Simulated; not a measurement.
`[CH3][Ga]([SiH3])[SH]` + `[SiH3]O[Si]S` → `CS[Si]O[SiH3]` + `[SiH3][GaH][SH]`  (substitution at a C–Ga bond)

Computed with an electronic-structure code on PBE0-D4/def2-TZVP structures; ΔE is electronic, products minus reactants. CBS: MP2 limit from def2 TZ/QZ plus the TZ coupled-cluster correction, frozen cores. This one scheme is used for every species. Functionals use def2-TZVPP. B3LYP here is the variant with VWN-RPA as its local correlation; programs differ in this. For Ga outer-core shells are correlated without core-valence functions, which leaves a few kJ/mol of doubt a bond. Scalar relativity is left out up to krypton. Each species was taken in one conformer, which may not be the lowest.

```json
{"level": "PBE-D4", "ΔE (kJ/mol)": "39.6", "difference from CCSD(T)/CBS": "-8.1"}
{"level": "r2SCAN-D4", "ΔE (kJ/mol)": "42.5", "difference from CCSD(T)/CBS": "-5.2"}
{"level": "PBE0-D4", "ΔE (kJ/mol)": "41.7", "difference from CCSD(T)/CBS": "-6.0"}
{"level": "B3LYP-D4", "ΔE (kJ/mol)": "41.4", "difference from CCSD(T)/CBS": "-6.3"}
{"level": "ωB97X-V", "ΔE (kJ/mol)": "43.0", "difference from CCSD(T)/CBS": "-4.7"}
{"level": "ωB97M-V", "ΔE (kJ/mol)": "45.0", "difference from CCSD(T)/CBS": "-2.7"}
{"level": "B2PLYP", "ΔE (kJ/mol)": "45.9", "difference from CCSD(T)/CBS": "-1.8"}
{"level": "PBE", "ΔE (kJ/mol)": "41.3", "difference from CCSD(T)/CBS": "-6.4"}
{"level": "r2SCAN", "ΔE (kJ/mol)": "42.9", "difference from CCSD(T)/CBS": "-4.8"}
{"level": "PBE0", "ΔE (kJ/mol)": "43.0", "difference from CCSD(T)/CBS": "-4.7"}
{"level": "B3LYP", "ΔE (kJ/mol)": "44.0", "difference from CCSD(T)/CBS": "-3.7"}
{"level": "HF/def2-TZVPP", "ΔE (kJ/mol)": "44.0", "difference from CCSD(T)/CBS": "-3.7"}
{"level": "MP2/def2-TZVPP", "ΔE (kJ/mol)": "51.2", "difference from CCSD(T)/CBS": "3.5"}
{"level": "SCS-MP2/def2-TZVPP", "ΔE (kJ/mol)": "48.7", "difference from CCSD(T)/CBS": "1.0"}
{"level": "CCSD/def2-TZVPP", "ΔE (kJ/mol)": "50.6", "difference from CCSD(T)/CBS": "2.9"}
{"level": "CCSD(T)/def2-TZVPP", "ΔE (kJ/mol)": "49.3", "difference from CCSD(T)/CBS": "1.6"}
{"level": "HF/def2-QZVPP", "ΔE (kJ/mol)": "43.2", "difference from CCSD(T)/CBS": "-4.5"}
{"level": "MP2/def2-QZVPP", "ΔE (kJ/mol)": "50.0", "difference from CCSD(T)/CBS": "2.3"}
{"level": "SCS-MP2/def2-QZVPP", "ΔE (kJ/mol)": "47.5", "difference from CCSD(T)/CBS": "-0.2"}
{"level": "HF/CBS(def2)", "ΔE (kJ/mol)": "43.1", "difference from CCSD(T)/CBS": "-4.6"}
{"level": "MP2/CBS(def2)", "ΔE (kJ/mol)": "49.6", "difference from CCSD(T)/CBS": "1.9"}
{"level": "CCSD/CBS(def2)", "ΔE (kJ/mol)": "49.0", "difference from CCSD(T)/CBS": "1.3"}
{"level": "CCSD(T)/CBS", "ΔE (kJ/mol)": "47.7", "difference from CCSD(T)/CBS": "0"}
```

Largest T1 diagnostic among the species: 0.015.

In def2-TZVPP, CCSD(T) changes the Hartree–Fock value by +5.3 kJ/mol (the triples alone add −1.3 kJ/mol) and MP2 changes it by +7.2 kJ/mol.

CCSD(T)/CBS has its own doubt, a few kJ/mol and more with outer-core shells, so smaller differences from it don't rank the levels.

Wall-clock times of runs on species here (8 to 11 atoms): PBE-D4/def2-TZVPP single point (4 runs), 2.2 to 3 s each; r2SCAN-D4/def2-TZVPP single point (4 runs), 3.4 to 5.5 s each; wB97X-V/def2-TZVPP single point (4 runs), 6.5 to 11 s each; wB97M-V/def2-TZVPP single point (4 runs), 8.5 to 14 s each; PBE0-D4/def2-TZVP relaxation (4 runs), 46 s to 1.9 min each; PBE0-D4/def2-TZVP vibrational analysis (3 runs), 2.1 to 2.4 min each. They ran on 2 to 4 threads of various AMD EPYC, Arm Neoverse and Intel Xeon processors. The hosts were shared, and the program was a development build.
